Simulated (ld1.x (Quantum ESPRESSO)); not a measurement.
**Pseudopotential generation for Os: PAW, LDA (PZ), fully relativistic.**

```json
{
 "Element": "osmium",
 "Generator": "ld1.x (Quantum ESPRESSO) 7.5",
 "Type": "PAW",
 "Functional": "LDA (PZ)",
 "Relativity": "fully relativistic",
 "Frozen core": "[Xe] 4f14",
 "Valence charge": "8",
 "Reference configuration": "5d6 6s1 6p0 (charge +1)",
 "Partial waves": "6s (bound): rcut 1.55, rcutus 1.85 bohr; 6s channel at 4.3 Ry: rcut 1.55, rcutus 1.85 bohr; 6p (bound, empty): rcut 3.05, rcutus 3.35 bohr; 6p channel at 1.5 Ry: rcut 3.05, rcutus 3.35 bohr; 5d (bound): rcut 1.45, rcutus 1.85 bohr; 5d channel at 0.15 Ry: rcut 1.45, rcutus 1.85 bohr",
 "Local potential": "all-electron potential smoothed inside 2.20 bohr (lloc = -1)",
 "Core correction": "Bessel-smoothed model core inside 1.65 bohr",
 "Augmentation charge": "BESSEL, radius 1.00 bohr"
}
```

Open shells are filled in proportion to 2j + 1 (rel_dist='average').

(1) Is a potential produced?

Results:

(1) No. ld1.x (Quantum ESPRESSO) 7.5 stopped with "run_pseudo: Errors in PS-KS equation": the pseudo-atom solver did not find the valence states with the expected number of nodes, which is the usual sign of a ghost state. Before that it printed "Warning: n=1, l=0 expected 0 nodes, found 1".

Run time: the run behind this lasted 0.84 s of wall time on one thread (processor not recorded).
